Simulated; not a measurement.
Values are calculated unless marked as measured or tabulated.
O IV, 5 electrons, occupied as [He] 2s2 2p1 (the NIST ground configuration).

Code: a radial shooting solver on a logarithmic mesh with Libxc functionals. Model: non-relativistic Kohn-Sham, PBE, spin-polarised, spherical densities, point nucleus; open shells are filled with parallel spins first.

Energy parts (hartree):
part                      energy
total                  -71.15409
kinetic                 71.03545
electron-nucleus      -157.18547
Hartree                 21.68167
exchange-correlation    -6.68575

Orbitals (lengths in bohr, moments of r in powers of bohr; <r^-3> diverges for s and p1/2; r(90%) holds 90 % of the orbital's charge):
| orbital | occ. | eigenvalue (hartree) | r(90%) | <1/r> | <r^-3> |
|---|---|---|---|---|---|
| 1s up | 1 | -21.56213 | 0.357 | 7.628 | - |
| 1s down | 1 | -21.52138 | 0.356 | 7.638 | - |
| 2s up | 1 | -2.96433 | 1.51 | 1.496 | - |
| 2s down | 1 | -2.85872 | 1.53 | 1.477 | - |
| 2p up | 1 | -2.43531 | 1.50 | 1.410 | 8.512 |
| 2p down | 0 | -2.32570 | 1.53 | 1.393 | 8.330 |

The highest occupied level is 2p up at -66.268 eV. Virial ratio -V/T = 2.00167. For comparison, the ionisation energy in NIST's Atomic Spectra Database is 77.414 eV (measured). In exact Kohn-Sham theory the highest level is minus the ionisation energy, but local and semilocal functionals leave it too shallow, through self-interaction and a potential that decays too fast; potentials with the right tail come closer. Spin moment in Bohr magnetons: 1. The density falls to 0.001 e/bohr^3 at r = 2.33 bohr. Summed over all electrons, <r^2> = 3.393 bohr^2, which gives a Langevin (diamagnetic) susceptibility term of -2.69 x 10^-6 cm^3/mol.

The run behind this took 0.07 s of wall time on one thread of Intel Xeon Platinum 8488C. The host was shared with other jobs.
